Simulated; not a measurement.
Spin states of [GeI]+, started from a rough xTB geometry. Each multiplicity (1, 3) was relaxed separately from this start (or a copy with other small noise):

```xyz
2

Ge     0.0377    -0.0701    -1.2231
I     -0.0377     0.0701     1.2231
```

Charge 1. Energies are electronic, without zero-point terms. Only these multiplicities were tried. The multiplicity alone is fixed; the spatial state is the one that the search reached.

### Question
What spin state does r2SCANh/def2-TZVP with def2 ECPs (unrestricted) prefer here?

### Answer
Singlet < triplet. The singlet lies lowest; the triplet follows 59.5 kcal/mol above it.

```csv
state,ΔE (kcal/mol),<S²>,point group,bonding,Hessian
singlet,0.0,0.00,C∞v,same bonds,minimum
triplet,59.5,2.01,C∞v,same bonds,minimum
```

- singlet: Bond lengths (Å): Ge1–I2 2.395.
- triplet: Bonds (Å): Ge1–I2 2.801.

Spin–orbit coupling is left out, which matters for heavy atoms.
